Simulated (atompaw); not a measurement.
Rh (Z = 45): PAW (atompaw) pseudisation with LDA (PW92), scalar-relativistic reference atom.

Input for atompaw 4.2.0.5:

```
Rh 45
LDA-PW scalarrelativistic loggrid 1500 logderivrange -2 5 176
5 5 4 0 0 0
5 0 1
5 1 0
4 2 8
0 0 0
c
c
c
c
v
c
c
c
v
c
v
2
3.00 2.40 2.45 2.85
y
0.6
n
y
0.75
n
y
0.05
n
custom rrkj gramschmidtortho besselshape
3 1 ultrasoft
2.85
2.85
3.00
3.00
1.55
1.55
PWSCFOUT
UPFDX 0.0125d0 UPFXMIN -7.d0 UPFZMESH 45.d0
END
```

Command:

```bash
atompaw < Rh.input > Rh.log
```

The program printed (summary file):

```
Completed calculations for Rh (AE)

 Exchange-correlation type: LDA, Perdew-Wang correlation

 Radial integration grid is logarithmic
 r0 =   1.9184428E-04 h =   8.6329924E-03   n =      1500 rmax =   8.0000000E+01

 Scalar relativistic calculation

 AEatom converged in  30 iterations
   nz     =  45.00
   delta  =       5.442729596775E-17

 All Electron Orbital energies:
  n  l      occupancy      energy
  1  0      2.0000000E+00 -1.6911347E+03
  2  0      2.0000000E+00 -2.4523537E+02
  3  0      2.0000000E+00 -4.3784244E+01
  4  0      2.0000000E+00 -6.0675431E+00
  5  0      1.0000000E+00 -3.3703001E-01
  2  1      6.0000000E+00 -2.1993307E+02
  3  1      6.0000000E+00 -3.5466189E+01
  4  1      6.0000000E+00 -3.7140473E+00
  5  1      0.0000000E+00 -7.1111395E-02
  3  2      1.0000000E+01 -2.2122290E+01
  4  2      8.0000000E+00 -4.5172463E-01

 Total energy
   Total                    :    -9559.00321477935177

 ---
 Completed calculations for Rh (SC)

 Exchange-correlation type: LDA, Perdew-Wang correlation

 Radial integration grid is logarithmic
 r0 =   1.9184428E-04 h =   8.6329924E-03   n =      1500 rmax =   8.0000000E+01

 Scalar relativistic calculation

 SCatom converged in   1 iterations
   nz     =  45.00
   delta  =       5.740939945000E-17

 Valence Electron Orbital energies:
  n  l      occupancy      energy
   5  0      1.0000000E+00 -3.3703001E-01
   5  1      0.0000000E+00 -7.1111395E-02
   4  2      8.0000000E+00 -4.5172463E-01

 Total energy
   Total                    :    -9559.00321478138903
   Valence                  :     -299.41095763407645

 PAW parameters:
       lmax =            2
         rc =    3.0084594987461006
        irc =         1120
   rc_shape =    2.4035680090880578
    rc_vloc =    2.4666361050960783
    rc_core =    2.8565848667261107
   Vloc: Non norm-conserving form with l= 3;e=   1.0000E+00
   Projector type: RRKJ pseudization + Gram-Schmidt ortho.
   Bessel compensation charge shape zeroed at   2.4036E+00

 Number of basis functions     6
 No.   n  nodes  l      Energy         Cp coeff         Occ
  1    5    4    0   -0.3370300E+00  0.1000000E+01  0.1000000E+01
  2  999    5    0    0.6000000E+00  0.1058753E-01  0.0000000E+00
  3    5    3    1   -0.7111139E-01  0.1000000E+01  0.0000000E+00
  4  999    4    1    0.7500000E+00  0.1458572E-01  0.0000000E+00
  5    4    1    2   -0.4517246E+00  0.1000000E+01  0.8000000E+01
  6  999    2    2    0.5000000E-01 -0.8741805E-02  0.0000000E+00

 Eigenvalues of overlap operator (in the basis of projectors):
    1        1.43215635E-02
    2        5.51639910E-02
    3        2.14799579E-01
    4        1.25273807E+00
    5        4.47396112E+00
    6        8.16301242E+00

 Orbital leakage outside PAW augmentation regions
   orb  is_core?  %out_of_sphere
   1 0    T           0.00
   2 0    T          -0.00
   3 0    T          -0.00
   4 0    T           0.01
   5 0    F          51.72
   2 1    T          -0.00
   3 1    T           0.00
   4 1    T           0.07
   5 1    F          83.29
   3 2    T           0.00
   4 2    F           5.84

 Summary of PAW energies
   Total valence energy     :   -299.41096051634594
   Smooth energy            :     33.07319346667735
   One center               :   -332.48415398302330
   Smooth kinetic           :     37.67107657895949
   Vloc energy              :     -4.05930215145960
   Smooth exch-corr         :     -7.55200882817659
   One-center xc            :   -260.10399903294109
```

The run took about 5.7 s on one core of a shared server CPU.
